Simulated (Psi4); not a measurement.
Au2, singlet, geometry from GFN2-xTB (such geometries of metal compounds can be far from the true shape) (core potentials on Au).

Here is a job for Psi4.
```
memory 2 GB

molecule mol {
0 1
  Au   -0.000000   -0.000000   -1.248439
  Au    0.000000    0.000000    1.248439
}

set basis def2-sv(p)
set reference rks

energy('pbe')
print_variables()
```

Task: Give the total energy at the level PBE/def2-SV(P) in Psi4.

Result: -271.5576 Eh
